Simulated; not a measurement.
`N=C(O)[SiH2][SeH]` + `[OH][InH2]` → `N=C(O)[O][InH2]` + `[SiH3][SeH]`  (substitution at a C–Si bond)

Program: an electronic-structure code. Geometries: PBE0-D4/def2-TZVP. ΔE: electronic, gas phase. CCSD(T)/CBS is the MP2 limit (def2-TZVPP, def2-QZVPP) plus CCSD(T) − MP2 in def2-TZVPP, frozen cores. Functionals use def2-TZVPP. Elements past krypton have def2 core potentials. For In, Se outer-core shells are correlated without core-valence functions, which leaves a few kJ/mol of doubt a bond. Scalar relativity is left out up to krypton. One conformer a species, not always the lowest.

**Question.** Is it downhill or uphill in electronic energy at CCSD(T)/CBS, and by how much? (An estimate is asked.)

**Answer.** The program gave: Downhill: ΔE = -0.11 eV.

**Question.** What do these levels give: r2SCAN-D4, PBE0, HF/def2-TZVPP, SCS-MP2/def2-TZVPP, HF/CBS(def2), CCSD/CBS(def2)? (Best estimate.)

**Answer.** Computed: r2SCAN-D4 -0.20, PBE0 -0.22, HF/def2-TZVPP -0.45, SCS-MP2/def2-TZVPP -0.13, HF/CBS(def2) -0.45, CCSD/CBS(def2) -0.15 eV.

Largest T1 diagnostic among the species: 0.017.

From PBE to PBE0 (25 % exact exchange), in def2-TZVPP and without D4, ΔE moves by −0.10 eV. In def2-TZVPP, CCSD(T) changes the Hartree–Fock value by +0.30 eV (the triples alone add +0.04 eV) and MP2 changes it by +0.34 eV.

Wall times of runs on species here (5 to 10 atoms): PBE0-D4/def2-TZVPP single point (4 runs), 0.96 to 4.3 s each on 2 to 4 threads; PBE0-D4/def2-TZVP vibrational analysis (3 runs), 24 s to 1.8 min each on 2 threads, plus one NVIDIA H100 GPU for one of the runs. They ran on AMD EPYC 7R13 or Arm Neoverse V1 (where recorded). Some hosts and some GPUs were shared, so the times are rough. The program was a development build.
